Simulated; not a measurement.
Reaction (cleavage of the Zn–B bond): `[CH3][Zn][BH]F` + CH₃SH → `C[S][Zn][CH3]` + `BF`

Calculated with an electronic-structure code (gas phase, PBE0-D4/def2-TZVP geometries, no zero-point term in ΔE). CBS: MP2 limit from def2 TZ/QZ plus the TZ coupled-cluster correction, frozen cores. This one scheme is used for every species. DFT in def2-TZVPP. Scalar relativity is left out up to krypton. One conformer a species, not always the lowest.

`[CH3][Zn][BH]F`:

```xyz
8

C     1.605    0.430   -0.660
Zn   -0.145   -0.033    0.066
B    -2.028   -0.510    0.869
F    -2.751   -1.492    0.339
H     2.266    0.825    0.118
H     2.095   -0.443   -1.100
H     1.521    1.191   -1.441
H    -2.563    0.033    1.810
```

CH₃SH:

```xyz
6

C     0.472   -0.135   -0.007
S    -0.904    1.022   -0.177
H     0.544   -0.524    1.008
H     1.376    0.433   -0.226
H     0.396   -0.955   -0.721
H    -1.885    0.158    0.122
```

`C[S][Zn][CH3]`:

```xyz
10

C     0.687   -0.925    2.089
S     1.695   -0.806    0.573
Zn    0.323    0.146   -0.820
C    -0.876    0.992   -2.082
H     0.391    0.056    2.457
H    -0.197   -1.545    1.940
H     1.315   -1.400    2.843
H    -0.374    1.144   -3.040
H    -1.758    0.372   -2.252
H    -1.205    1.965   -1.710
```

`BF`:

Cartesian coordinates in Å:
```
B 0.030 0.039 0.005
F -0.773 -0.996 -0.123
H -0.408 1.025 0.524
H 1.150 -0.068 -0.406
```

CCSD(T)/CBS gives -121.9 kJ/mol.

Question: Another level gave -122.1 kJ/mol. Which?
A. PBE0/def2-TZVPP
B. r2SCAN/def2-TZVPP
C. PBE-QIDH/def2-TZVPP
D. RPA@PBE/def2-TZVPP

Answer: C. PBE-QIDH -122.1, r2SCAN -117.5, RPA@PBE/def2-TZVPP -108.8, PBE0 -113.0 kJ/mol.

Largest T1 diagnostic among the species: 0.014.

In def2-TZVPP, CCSD(T) changes the Hartree–Fock value by +14.3 kJ/mol (the triples alone add +0.0 kJ/mol) and MP2 changes it by +4.7 kJ/mol. The D4 term adds −3.8 kJ/mol with B3LYP and −2.1 kJ/mol with PBE0; it sums over pairs of atoms, weighted by their polarisabilities, and B3LYP, whose exchange is more repulsive, gets the larger term. From PBE to PBE0 (25 % exact exchange), in def2-TZVPP and without D4, ΔE moves by −6.5 kJ/mol.

CCSD(T)/CBS has its own doubt, a few kJ/mol, so smaller differences from it don't rank the levels.

B3LYP here is the variant with VWN-RPA as its local correlation; programs differ in this.

Wall times of runs on species here (4 to 10 atoms): PBE0-D4/def2-TZVPP single point (4 runs), 0.3 to 3.6 s each; CCSD(T)/def2-TZVPP single point (2 runs), 0.8 to 1.4 s each; PBE0-D4/def2-TZVP relaxation (4 runs), 1.9 to 19 s each; PBE0-D4/def2-TZVP vibrational analysis (4 runs), 2.1 s to 2.2 min each. They ran on 2 to 4 threads of various Arm Neoverse and Intel Xeon processors (where recorded). Some hosts were shared, and the program was a development build.
